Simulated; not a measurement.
C₂H₆Li₂⁺, that is (LiMe)2 ring with one electron fewer. Total charge 1; doublet. Geometry PBE0-D4/def2-TZVP, that of the neutral singlet; atoms count from 1.

```xyz
10

Li   -0.300    0.969    0.359
C    -0.274   -0.691    1.631
Li    0.258   -0.978   -0.369
C     0.268    0.690   -1.632
H     0.445   -1.485    1.899
H    -1.259   -1.132    1.846
H    -0.123    0.034    2.451
H     1.257    1.146   -1.789
H     0.174   -0.030   -2.464
H    -0.446    1.477   -1.931
```

(1) Estimate the Mulliken populations from the PBE0/def2-TZVP orbitals of the program.

(2) Where does the spin sit?

Answers

(1) 
```csv
atom,charge (e),spin (α − β)
Li1,0.84,-0.01
C2,-0.99,0.51
Li3,0.84,-0.01
C4,-1.00,0.51
H5,0.21,0.00
H6,0.22,0.00
H7,0.21,0.00
H8,0.22,0.00
H9,0.21,0.00
H10,0.22,0.00
```
Mulliken values and Mayer orders depend strongly on the basis.

(2) Summed by element: Li -0.02, C 1.02, H 0.00, of 1 unpaired in all. Largest on single atoms: C2 0.51, C4 0.51, Li1 -0.01.
